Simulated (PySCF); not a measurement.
Nuclear quadrupole coupling in `C[Si](C)(C)N1CCCN1`

C6H16N2Si.
Atom-mapped SMILES: `[CH3:1][Si:2]([CH3:3])([CH3:4])[N:5]1[CH2:6][CH2:7][CH2:8][NH:9]1` (hydrogens: H10, H11, H12 on C1; H13, H14, H15 on C3; H16, H17, H18 on C4; H19, H20 on C6; H21, H22 on C7; H23, H24 on C8; H25 on N9)

Geometry (GFN2-xTB, Å), atoms numbered from 1 in this order:
```xyz
25
C6H16N2Si angstrom
C     -1.9114    1.1588   -1.3957
Si    -1.1242    0.1171   -0.0174
C     -1.2413   -1.7408   -0.4735
C     -1.9859    0.3841    1.6611
N      0.4823    0.7600    0.1694
C      1.4121    0.3504    1.2072
C      2.4403   -0.5468    0.4904
C      2.1662   -0.2464   -1.0019
N      1.2427    0.8845   -1.0244
H     -2.9056    0.7968   -1.6351
H     -1.3129    1.1195   -2.2988
H     -1.9986    2.1997   -1.1039
H     -0.6922   -2.3607    0.2307
H     -0.8330   -1.9271   -1.4629
H     -2.2702   -2.0880   -0.4770
H     -3.0584    0.2539    1.5641
H     -1.8081    1.3851    2.0398
H     -1.6414   -0.3196    2.4125
H      1.9062    1.2431    1.6142
H      0.8893   -0.1555    2.0143
H      2.2725   -1.5986    0.7139
H      3.4600   -0.2904    0.7740
H      3.0690   -0.0189   -1.5674
H      1.6583   -1.0916   -1.4723
H      1.7735    1.7556   -0.9521
```

Field gradients from the PBE0/pcSseg-1 density (PySCF, non-relativistic), principal values in atomic units, ordered |Vxx| ≤ |Vyy| ≤ |Vzz|:

| atom | Vxx | Vyy | Vzz |
| --- | --- | --- | --- |
| N5 | 0.2284 | 1.0553 | -1.2837 |
| N9 | 0.3839 | 0.9598 | -1.3437 |

Find the asymmetry η = (Vxx − Vyy)/Vzz and the couplings χ = eQV/h (234.96 MHz × Q in barn × V in au), with Q(14N) = 0.02044 b.

```json
{"atom": "N5", "environment": "hydrazine nitrogen", "nucleus": "14N", "η": "0.64", "χzz (MHz)": "-6.17", "χxx (MHz)": "1.10", "χyy (MHz)": "5.07"}
{"atom": "N9", "environment": "hydrazine nitrogen", "nucleus": "14N", "η": "0.43", "χzz (MHz)": "-6.45", "χxx (MHz)": "1.84", "χyy (MHz)": "4.61"}
```

The tensor is traceless: Vxx + Vyy + Vzz = 0.

What is Vzz at N5 in SI units (1 au = 9.71736 × 10²¹ V/m²)?

-1.2837 au = -12.474 × 10²¹ V/m².

And the gradient at the other heavy atoms, for which no coupling is worked out here?

| atom | environment | Vzz (au) | η |
| --- | --- | --- | --- |
| C1 | Si-methyl carbon | -0.061 | 0.43 |
| Si2 | four-coordinate silicon | 0.234 | 0.49 |
| C3 | Si-methyl carbon | -0.086 | 0.11 |
| C4 | Si-methyl carbon | -0.077 | 0.29 |
| C6 | sp3 carbon bound to nitrogen | 0.201 | 0.36 |
| C7 | ring CH2 carbon | 0.078 | 0.66 |
| C8 | sp3 carbon bound to nitrogen | 0.201 | 0.47 |

Were the hydrogens deuterons (Q(2H) = 0.00286 b), χzz would run from 195 kHz (H19) to 249 kHz (H25).

Isolated species at its GFN2-xTB geometry (one conformer only). GFN2-xTB bond lengths can be off by several hundredths of an ångström, more for odd bonds, and the gradients follow them. The small basis limits the accuracy of the gradients.

Time and hardware: the PBE0/pcSseg-1 NMR shielding run behind this (25 atoms in its input) needed 72 s of wall time on one thread of Arm Neoverse V1, with a peak memory of 1.1 GiB. The host was shared with other jobs.
